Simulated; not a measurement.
All-electron atom: K4+ in [Ne] 3s2 3p3 (the NIST ground configuration). Method: non-relativistic Kohn-Sham, PBE, spin-polarised, spherical densities, point nucleus; open shells are filled with parallel spins first; computed with a radial shooting solver on a logarithmic mesh with Libxc functionals.

Unscreened Slater integrals over Kohn-Sham orbitals (cm^-1). They are taken over the spin-up orbitals.

| integral | value |
|---|---|
| F0(3p,3p) | 159980 |
| F2(3p,3p) | 81802 |
| F0(3p,3s) | 164080 |
| G1(3p,3s) | 110180 |
| F0(3p,2p) | 215370 |
| F2(3p,2p) | 42521 |
| G0(3p,2p) | 17231 |
| G2(3p,2p) | 17669 |
| F0(3p,2s) | 211710 |
| G1(3p,2s) | 13229 |
| F0(3s,3s) | 168600 |
| F0(3s,2p) | 222660 |
| G1(3s,2p) | 18636 |
| F0(3s,2s) | 219820 |
| G0(3s,2s) | 14897 |
| F0(2p,2p) | 574010 |
| F2(2p,2p) | 268020 |
| F0(2p,2s) | 535820 |
| G1(2p,2s) | 314040 |
| F0(2s,2s) | 510710 |

Derived for the open shells (J is the average intra-shell exchange parameter used in DFT+U). 3p: J = F2/5 = 16360 cm^-1.

Cost: the calculation behind this took 0.09 s (wall time) on one thread (processor not recorded).
